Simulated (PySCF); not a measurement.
Al2(mu-OMe)2(Cl)4 (C2H6Al2Cl4O2), SMILES C[O][Al]([Cl])[Cl].C[O][Al]([Cl])[Cl] (of the two monomers; the molecule is their bridged dimer), neutral, multiplicity 1. Atoms are numbered in the order given.

```xyz
16

Al     0.0000     0.0000     1.4019
Al     0.0000     0.0000    -1.4019
O     -1.0879    -0.5340     0.0000
C     -2.1042    -1.5517     0.0000
H     -1.9856    -2.1861     0.9004
H     -3.1056    -1.0780     0.0000
H     -1.9856    -2.1861    -0.9004
Cl     0.6267    -1.7022     2.4864
Cl    -0.6267     1.7022     2.4864
O      1.0879     0.5340     0.0000
C      2.1042     1.5517     0.0000
H      1.9856     2.1861    -0.9004
H      1.9856     2.1861     0.9004
H      3.1056     1.0780     0.0000
Cl     0.6267    -1.7022    -2.4864
Cl    -0.6267     1.7022    -2.4864
```
Charge 0, spin multiplicity 1.

The structure is a stationary point at PBE-D3(BJ)/def2-SVP. The isomer is the one that the SMILES or the coordinates give; other isomers of the formula were not compared. Other conformers were not sampled.

Level of theory: PBE/def2-SVP in PySCF.

Atomic charges (e):

```tsv
atom	meta-Löwdin	Mulliken	IAO	Löwdin
Al1	0.85	0.73	0.99	0.07
Al2	0.85	0.73	0.99	0.07
O3	-0.55	-0.56	-0.59	-0.17
C4	-0.08	0.14	-0.19	0.08
H5	0.12	0.06	0.15	0.03
H6	0.12	0.07	0.15	0.03
H7	0.12	0.06	0.15	0.03
Cl8	-0.29	-0.25	-0.33	-0.04
Cl9	-0.29	-0.25	-0.33	-0.04
O10	-0.55	-0.56	-0.59	-0.17
C11	-0.08	0.14	-0.19	0.08
H12	0.12	0.06	0.15	0.03
H13	0.12	0.06	0.15	0.03
H14	0.12	0.07	0.15	0.03
Cl15	-0.29	-0.25	-0.33	-0.04
Cl16	-0.29	-0.25	-0.33	-0.04
```
